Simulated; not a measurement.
Relaxation of Ge2Si (start arrangement: linear chain, atoms in the order Ge-Ge-Si; pre-relaxed with PBE0-D3(BJ)/def2-TZVP). Method: frozen-core MP2/def2-TZVP, restricted as run.

Input:
```yaml
crystal:
  periodic: [false, false, false]
  atoms:
    - { symbol: Ge, position_ang: [0.0, 0.0, -2.236873] }
    - { symbol: Ge, position_ang: [0.0, 0.0, 0.021744] }
    - { symbol: Si, position_ang: [0.0, 0.0, 2.215129] }
basis:
  gaussian: { orbitals: def2-TZVP }
correlation:
  method: mp2
scf:
  omitted_lower_state_checks: [cluster_reference, increment]
magnetization:
  spin_polarized: false
relax:
  f_tol: 0.004
  max_steps: 150
  escape_saddle: false
```

Output:

```
[...]
integrals: 0.12 GiB planned
902 factors; integrals over basis functions are off by at most 3.0e-4 eV
mean field: 0.52 GiB planned
mean field evaluation 1920: about -120806.5681 eV, gradient 9.8e-5 eV
mean field -120806.56806798 eV, -4439.5594908655 hartree, gradient 4.1e-10 eV, S^2 0.000000; 0 other end points of the search recorded, 0 dependent functions left out; unrestricted orbitals would lower it
23 core orbitals not correlated
reference -120806.56806798 eV, -4439.5594908655 hartree; 16, 16 occupied and 94, 94 virtual orbitals, 902 factors
densities: 0.36 GiB planned
second order -16.02754775 eV of doubles, -0.00000000 eV of singles
the calculation of the forces begins
relax step  47: F+E_penalty+E_count = -120822.59561574 eV  Δ(F+E_penalty+E_count) = +6.929e-4 eV  max|allowed force component| = 2.499e0 eV/Å  Δτ_max = 0.0001 Å  (248 SCF iters, rejected (line search))
these checks for a lower state are left out or cut short: starts, cluster_reference, orbital_swaps, neighbouring_geometries, increment
integrals: 0.12 GiB planned
902 factors; integrals over basis functions are off by at most 3.0e-4 eV
mean field: 0.52 GiB planned
mean field evaluation 1952: about -120806.5681 eV, gradient 8.2e-5 eV
mean field evaluation 1984: about -120806.5681 eV, gradient 1.4e-8 eV
mean field -120806.56808741 eV, -4439.5594915793 hartree, gradient 2.4e-10 eV, S^2 0.000000; 1 other end points of the search recorded, 0 dependent functions left out; unrestricted orbitals would lower it
23 core orbitals not correlated
reference -120806.56808741 eV, -4439.5594915793 hartree; 16, 16 occupied and 94, 94 virtual orbitals, 902 factors
densities: 0.36 GiB planned
second order -16.02766851 eV of doubles, -0.00000000 eV of singles
the calculation of the forces begins
relax step  48: F+E_penalty+E_count = -120822.59575592 eV  Δ(F+E_penalty+E_count) = +5.527e-4 eV  max|allowed force component| = 2.494e0 eV/Å  Δτ_max = 0.0000 Å  (408 SCF iters, rejected (line search))
these checks for a lower state are left out or cut short: starts, cluster_reference, orbital_swaps, neighbouring_geometries, increment
integrals: 0.12 GiB planned
902 factors; integrals over basis functions are off by at most 3.0e-4 eV
mean field: 0.52 GiB planned
mean field evaluation 2016: about -120806.5681 eV, gradient 7.9e-5 eV
mean field evaluation 2048: about -120806.5681 eV, gradient 1.2e-4 eV
mean field -120806.56809711 eV, -4439.5594919359 hartree, gradient 5.4e-10 eV, S^2 0.000000; 1 other end points of the search recorded, 0 dependent functions left out; unrestricted orbitals would lower it
23 core orbitals not correlated
reference -120806.56809711 eV, -4439.5594919359 hartree; 16, 16 occupied and 94, 94 virtual orbitals, 902 factors
densities: 0.36 GiB planned
second order -16.02772877 eV of doubles, -0.00000000 eV of singles
the calculation of the forces begins
mean field evaluation 2080: about -120806.4322 eV, gradient 1.1e0 eV
relax step  49: F+E_penalty+E_count = -120822.59582588 eV  Δ(F+E_penalty+E_count) = +4.827e-4 eV  max|allowed force component| = 2.490e0 eV/Å  Δτ_max = 0.0000 Å  (531 SCF iters, rejected (line search))
these checks for a lower state are left out or cut short: starts, cluster_reference, orbital_swaps, neighbouring_geometries, increment
integrals: 0.12 GiB planned
902 factors; integrals over basis functions are off by at most 3.0e-4 eV
mean field: 0.52 GiB planned
mean field evaluation 2112: about -120806.5681 eV, gradient 1.4e-5 eV
mean field evaluation 2144: about -120806.5681 eV, gradient 1.0e-7 eV
mean field -120806.56810196 eV, -4439.5594921141 hartree, gradient 1.9e-10 eV, S^2 0.000000; 1 other end points of the search recorded, 0 dependent functions left out; unrestricted orbitals would lower it
23 core orbitals not correlated
reference -120806.56810196 eV, -4439.5594921141 hartree; 16, 16 occupied and 94, 94 virtual orbitals, 902 factors
densities: 0.36 GiB planned
second order -16.02775885 eV of doubles, -0.00000000 eV of singles
the calculation of the forces begins
relax step  50: F+E_penalty+E_count = -120822.59586081 eV  Δ(F+E_penalty+E_count) = +4.478e-4 eV  max|allowed force component| = 2.487e0 eV/Å  Δτ_max = 0.0000 Å  (502 SCF iters, rejected (line search))
Unfinished report: …
this run last wrote the structure of step 28 to last_step.txt
Error: geometry relaxation stalled after 50 steps at max|allowed force component| = 5.43e-1 eV/Å: a line search along the steepest descent rejected every trial down to a displacement of 7.6e-6 Å, where the energy changed by +4.48e-4 eV against the -7.35e-6 eV the forces predict — the energy disagrees with the forces at that scale, which further steps cannot mend; in a Gaussian basis set `accuracy: high`, else tighten `scf.convergence` (under a hybrid functional on plane waves `scf.exx.energy_threshold` too), narrow the smearing (`scf.occupations.width`), refine the k-mesh (`kpoints`) and, where the input allows it, the basis (`basis.ecutwfc`)
```

The run did not converge; its last values are not results. Cause: geometry relaxation stalled after 50 steps at max|allowed force component| = 5.43e-1 eV/Å: a line search along the steepest descent rejected every trial down to a displacement of 7.6e-6 Å, where the energy changed by +4.48e-4 eV against the -7.35e-6 eV the ….
